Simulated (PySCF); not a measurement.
# Computed structure and properties of Dy(NC)3

System: Dy(NC)3 (singlet in the valence; each metal's 4f electrons, 9 of them, lie in its core potential, out of spins and levels); start: template (D3h). Method: PySCF 2.14.0, RKS r2SCAN, Dy lcecp-1-SVP with ECP55, N def2-SVP, C def2-SVP; non-relativistic Hamiltonian with scalar-relativistic core potentials where named; density fitting; no spin-orbit coupling.

Input of the relaxation:

```python
mol = gto.M(atom='''
Dy    -0.00000     0.00000     0.00000
N      2.33196     0.00004    -0.00000
C      3.51201     0.00005    -0.00000
N     -1.16601     2.01952    -0.00000
C     -1.75605     3.04146    -0.00000
N     -1.16595    -2.01955     0.00000
C     -1.75596    -3.04152     0.00000''',
    basis={'Dy': 'lcecp-1-SVP', 'N': 'def2-SVP', 'C': 'def2-SVP'},
    ecp={'Dy': 'lcecp-1-SVP'},
    charge=0, spin=0)
mf = dft.RKS(mol, xc='R2SCAN')
mf.grids.atom_grid = (50, 194)  # f atoms: unpruned, at least (60, 302)
mf = mf.density_fit()  # fitting sets: Dy AutoAux, N def2-universal-JKFIT, C def2-universal-JKFIT
mf.conv_tol = 1e-08; mf.max_cycle = 55
mf.kernel(dm0)  # dm0: converged density of the start geometry
# quasi-Newton relaxation in Cartesian coordinates to a largest gradient under 0.00045 Eh/bohr, steps kept in the point group
```

Run from Python with OMP_NUM_THREADS=2; the lines above give its settings. Where DIIS fails, smearing, a level shift and second-order steps follow.
It took 25 s on 2 threads of Arm Neoverse V2 (shared host), from the converged density of the start.

Course of the relaxation:

```csv
step,energy above end (eV),largest force component within the symmetry (eV/Å)
0,0.3492,2.717
1,0.1232,1.467
2,0.0011,0.293
3,0.0000,0.020
4,0.0000,0.000
```

Relaxed geometry (D3h):

```xyz
7

Dy    0.0000    0.0000    0.0000
N     2.2044    0.0000    0.0000
C     3.3956    0.0001    0.0000
N    -1.1022    1.9091    0.0000
C    -1.6978    2.9406    0.0000
N    -1.1022   -1.9091    0.0000
C    -1.6977   -2.9407    0.0000
```

```
    contact      Å
Dy1–N2 (NC)  2.204
Dy1–N4 (NC)  2.204
Dy1–N6 (NC)  2.204
```

On the finer grid (75, 302):

```json
{"HOMO": "-7.58 eV", "LUMO": "-3.85 eV", "Dipole about the centre of mass": "0.00 D", "Set of Mulliken populations of Dy1 outside the core potential": "s 2.23, p 6.26, d 1.08, f 0.05", "D3(BJ) dispersion energy (not in the energies)": "-0.054 eV"}
```

```tsv
atom	Mulliken (e)	Löwdin (e)	spin (e)
Dy1	1.38	0.87	0.00
N2	-0.36	-0.24	0.00
C3	-0.10	-0.05	0.00
N4	-0.36	-0.24	0.00
C5	-0.10	-0.05	0.00
N6	-0.36	-0.24	0.00
C7	-0.10	-0.05	0.00
```

The 4f levels lie in the core potential and are missing. Their spin isn't counted.

No frequency check is given for this geometry.

Taking off one NC (charge -1, singlet; the rest: singlet) in vacuum, both parts rigid, costs 8.99 eV; the small basis without counterpoise inflates it. Most of it is the attraction of opposite charges; other ways to part are cheaper, and one spin state was tried for the rest.

Rigid scan of NC along the line from its metal:

(distance to N2 (Å), energy (eV)): (1.90, 0.974), (2.00, 0.375), (2.10, 0.082), (2.20, 0.000), (2.30, 0.062), (2.40, 0.218), (2.60, 0.688), (2.90, 1.514), (3.30, 2.522), (3.80, 3.457)

One start shape was tried, so this needn't be the lowest isomer.

An lcecp potential fixes the number of 4f electrons, so in runs with it no electron can move into or out of that shell.
